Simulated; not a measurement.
All-electron atom: Rf2+ in [Rn] 5f14 7s2. Method: scalar-relativistic Kohn-Sham, TASK exchange with Perdew-Wang LDA correlation, spin-unpolarised, spherical densities, finite nucleus; meta-GGA in the generalised Kohn-Sham scheme; Fermi nuclear charge, rms radius 5.95 fm (estimated from 0.836 A^(1/3) + 0.57 fm); computed with a radial shooting solver on a logarithmic mesh with Libxc functionals.

Normalised radial functions P(r) = r R(r), r in bohr:

r	5p	5d	7s
0.001679	0.0213	0.0002	0.0515
0.00197	0.0272	0.0003	0.0547
0.002293	0.0342	0.0005	0.0575
0.002691	0.0435	0.0007	0.0599
0.003133	0.0546	0.0011	0.0614
0.003677	0.0691	0.0016	0.0621
0.00428	0.0861	0.0024	0.0615
0.005023	0.1079	0.0036	0.0592
0.005847	0.1331	0.0053	0.0550
0.006862	0.1648	0.0079	0.0482
0.007988	0.2000	0.0115	0.0390
0.009374	0.2426	0.0171	0.0263
0.01091	0.2877	0.0248	0.0113
0.01281	0.3384	0.0364	-0.0072
0.01491	0.3869	0.0519	-0.0266
0.0175	0.4338	0.0745	-0.0478
0.02037	0.4681	0.1038	-0.0665
0.0239	0.4844	0.1446	-0.0819
0.02783	0.4714	0.1946	-0.0894
0.03265	0.4165	0.2596	-0.0863
0.03801	0.3167	0.3322	-0.0703
0.04461	0.1581	0.4157	-0.0387
0.05193	-0.0372	0.4938	0.0031
0.06095	-0.2682	0.5605	0.0531
0.07095	-0.4756	0.5906	0.0961
0.08326	-0.6274	0.5638	0.1229
0.09693	-0.6541	0.4624	0.1182
0.1137	-0.5151	0.2644	0.0748
0.1324	-0.2202	-0.0017	0.0019
0.1554	0.2070	-0.3253	-0.0872
0.1809	0.6154	-0.6098	-0.1529
0.2123	0.8954	-0.7975	-0.1679
0.2471	0.8932	-0.7935	-0.1131
0.29	0.5553	-0.5563	0.0060
0.3376	-0.0200	-0.1339	0.1358
0.3962	-0.7163	0.4225	0.2275
0.4613	-1.2627	0.9275	0.2235
0.5413	-1.5494	1.2966	0.1098
0.6302	-1.5072	1.4188	-0.0678
0.7395	-1.2158	1.3124	-0.2534
0.8609	-0.8452	1.0606	-0.3556
1.01	-0.4899	0.7410	-0.3375
1.176	-0.2495	0.4655	-0.1988
1.38	-0.1032	0.2496	0.0362
1.607	-0.0374	0.1209	0.2843
1.886	-0.0105	0.0483	0.5083
2.195	-0.0025	0.0171	0.6487
2.576	-0.0004	0.0047	0.7017
2.999	-0.0001	0.0012	0.6555
3.519	0.0000	0.0002	0.5296
4.097	0.0000	0.0000	0.3777
4.808	0.0000	0.0000	0.2264
5.597	0.0000	0.0000	0.1180
6.568	0.0000	0.0000	0.0488
7.646	0.0000	0.0000	0.0172
8.973	0.0000	0.0000	0.0045

5p: eigenvalue -362.97 eV, 3 radial nodes at r = 0.0506, 0.144, 0.336 bohr, <r> = 0.602 bohr, 90 % of the charge inside 0.854 bohr. 5d: eigenvalue -193.10 eV, 2 radial nodes at r = 0.132, 0.351 bohr, <r> = 0.690 bohr, 90 % of the charge inside 1.00 bohr. 7s: eigenvalue -20.411 eV, 6 radial nodes at r = 0.0121, 0.0514, 0.133, 0.288, 0.597, 1.35 bohr, <r> = 2.84 bohr, 90 % of the charge inside 4.06 bohr.

The run behind this took 0.23 s on one thread of Arm Neoverse N1. The host was shared, so the time is rough.
